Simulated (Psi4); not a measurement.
C$_{4}$H$_{12}$Ge, singlet, geometry from GFN2-xTB. Base run: B3LYP/STO-3G in Psi4.

Psi4 was given this input:
```
memory 2 GB

molecule {
0 1
Ge    1.19204730    0.56714476   -0.05754356
C    -0.14291499   -0.40813352    1.02478555
C    -1.47181421   -0.75171789    0.35417463
C    -1.27787032   -1.78595875   -0.74868490
C    -2.14060935    0.49817568   -0.20427519
H     2.47695911    0.63797260    0.70755841
H     1.51822983   -0.07475567   -1.36893037
H     0.79742154    1.98087734   -0.34754028
H    -0.33651492    0.20244411    1.91116398
H     0.32633876   -1.32831449    1.38212088
H    -2.13107858   -1.18576940    1.11818937
H    -0.64106043   -1.38068517   -1.53369694
H    -2.23428227   -2.05938865   -1.18936037
H    -0.81099573   -2.68634650   -0.35444740
H    -1.53940228    0.90778741   -1.01628749
H    -2.24171535    1.25754145    0.56886375
H    -3.13015973    0.26581165   -0.59224003
}

set {
  basis sto-3g
}

energy('b3lyp')
print_variables()
```

Variants of this job, named by their change:

```json
[
 {"change": "base", "ΔE vs base (eV)": "0.00", "<S^2>": "0.000", "SCF cycles": "8", "dipole (D)": "0.33"},
 {"change": "charge = -1; multiplicity = 2", "ΔE vs base (eV)": "9.98", "<S^2>": "0.752", "SCF cycles": "12", "dipole (D)": "-"},
 {"change": "charge = 2; multiplicity = 1", "ΔE vs base (eV)": "24.65", "<S^2>": "0.000", "SCF cycles": "16", "dipole (D)": "-"},
 {"change": "charge = 0; multiplicity = 3", "ΔE vs base (eV)": "10.31", "<S^2>": "2.003", "SCF cycles": "16", "dipole (D)": "0.34"},
 {"change": "charge = 1; multiplicity = 2", "ΔE vs base (eV)": "8.80", "<S^2>": "0.751", "SCF cycles": "20", "dipole (D)": "-"},
 {"change": "charge = 0; multiplicity = 5", "ΔE vs base (eV)": "22.08", "<S^2>": "6.003", "SCF cycles": "18", "dipole (D)": "0.55"},
 {"change": "charge = 1; multiplicity = 4", "ΔE vs base (eV)": "19.40", "<S^2>": "3.753", "SCF cycles": "23", "dipole (D)": "-"},
 {"change": "reference = unrestricted", "ΔE vs base (eV)": "0.00", "<S^2>": "0.000", "SCF cycles": "8", "dipole (D)": "0.33"}
]
```

Open shells are given as the SCF converged; they aren't shown to be the lowest states, and a large step between rows can be another state.

All states are at the same geometry, so the differences are vertical. Another spin state of an ion may lie lower. Anions depend strongly on diffuse functions, and one that lies above the neutral species isn't bound at this level. A row whose <S^2> is well above S(S+1) is a mixture of spin states.
